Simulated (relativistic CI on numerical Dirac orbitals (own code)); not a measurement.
# Sg LXXXVIII: q coefficients and field-shift factors

These numbers are calculated, not measured: Dirac-Coulomb-Breit CI, orbitals from a KLI potential per configuration, derivatives by finite differences, unscaled Slater integrals, QED left out (own radial code, finite nucleus).

Configuration list (outside the closed core [Ne]): 3s2 3p6 3d, 3s2 3p5 3d2, 3s 3p6 3d2, 3s2 3p6 4s, 3s2 3p6 4p, 3p6 3d3, 3p5 3d4. Double excitations out of closed p, d and f shells are left out; levels of such configurations are missing from the list, as are those of other unlisted configurations, and high levels can miss mixing partners.

With x = (α/α₀)² − 1 an excitation energy changes as ω = ω₀ + qx; K = 2q/ω₀ is the relative enhancement. Terms are leading LS components, so labels can repeat. The field-shift factor is F = δν/δ⟨r²⟩ for the transition from the lowest level.

Lowest level 3s2 3p6 3d 2D_3/2.

```
               Level  ω₀ (cm⁻¹)   q (cm⁻¹)  F (GHz/fm²)
   3s2 3p6 3d 2D_5/2    3280603  3.436e+06          594
 3s2 3p5 3d2 4D°_3/2    3341351     421400          451
 3s2 3p5 3d2 4D°_1/2    3410255     447800          458
 3s2 3p5 3d2 4F°_5/2    3428930     410500          454
 3s2 3p5 3d2 2G°_7/2    3435343     386700          451
 3s2 3p5 3d2 2P°_3/2    3777478     459300          468
 3s2 3p5 3d2 4D°_5/2    6536330  3.839e+06         1040
 3s2 3p5 3d2 4G°_9/2    6570345  3.803e+06         1040
 3s2 3p5 3d2 4F°_7/2    6629445  3.825e+06         1050
 3s2 3p5 3d2 4D°_3/2    6693299  3.847e+06         1050
3s2 3p5 3d2 2H°_11/2    6698324  3.776e+06         1040
 3s2 3p5 3d2 4P°_5/2    6706841  3.832e+06         1050
 3s2 3p5 3d2 2G°_7/2    6730684  3.811e+06         1050
```

At this charge energies of transitions that change n are usually good to better than 1 %, and those within a shell (Δn = 0) to a few per cent.

**Question.** Which transition from the lowest level has the largest |K|?

**Answer.** 3s2 3p6 3d 2D_5/2 at 3280603 cm⁻¹, K = 2.09.
